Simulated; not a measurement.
Gas-phase electronic energies from the program, PBE0-D4/def2-TZVP geometries. CCSD(T)/CBS adds triple-zeta CCSD(T) − MP2 to the extrapolated MP2 energy (def2 sets, frozen cores). This one scheme is used for every species. DFT in def2-TZVPP. B3LYP here is the variant with VWN-RPA as its local correlation; programs differ in this. For Ge outer-core shells are correlated without core-valence functions, which leaves a few kJ/mol of doubt a bond. Scalar relativity is left out up to krypton. One conformer a species, not always the lowest.

`N[C](=O)[GeH2][Cl]` + H₂ → `O=[CH][GeH2][Cl]` + NH₃  (hydrogenolysis of a C–N bond)

```
          level  ΔE (kcal/mol)
       B3LYP-D4           10.1
        ωB97M-V            9.0
CCSD/def2-TZVPP            5.5
 CCSD/CBS(def2)            5.8
```

**Question.** What does CCSD(T)/CBS give? (Best estimate.)

**Answer.** The calculation gave: +7.3 kcal/mol. The listed levels differ from it by 2.8, 1.7, -1.8, -1.5 kcal/mol.

Largest T1 diagnostic among the species: 0.014.

The D4 term adds +2.2 kcal/mol with B3LYP and +1.2 kcal/mol with PBE0; it sums over pairs of atoms, weighted by their polarisabilities, and B3LYP, whose exchange is more repulsive, gets the larger term. In def2-TZVPP, CCSD(T) changes the Hartree–Fock value by +3.7 kcal/mol (the triples alone add +1.5 kcal/mol) and MP2 changes it by +6.0 kcal/mol. From PBE to PBE0 (25 % exact exchange), in def2-TZVPP and without D4, ΔE moves by −1.3 kcal/mol.

CCSD(T)/CBS has its own doubt, a few kJ/mol and more with outer-core shells, so smaller differences from it don't rank the levels.

Wall-clock times of runs on species here (2 to 9 atoms): B97M-V/def2-TZVPP single point (3 runs), 0.15 to 12 s each on 2 threads; B3LYP-D4/def2-TZVPP single point (4 runs), 0.1 to 5.5 s each on 2 to 4 threads; PBE0-D4/def2-TZVP vibrational analysis (3 runs), 0.15 s to 2.1 min each on 2 threads; CCSD(T)/def2-TZVPP single point (4 runs), 0.1 s to 3.7 min each on 2 to 4 threads. They ran on various AMD EPYC and Arm Neoverse processors (where recorded). Some hosts were shared, and the program was a development build.
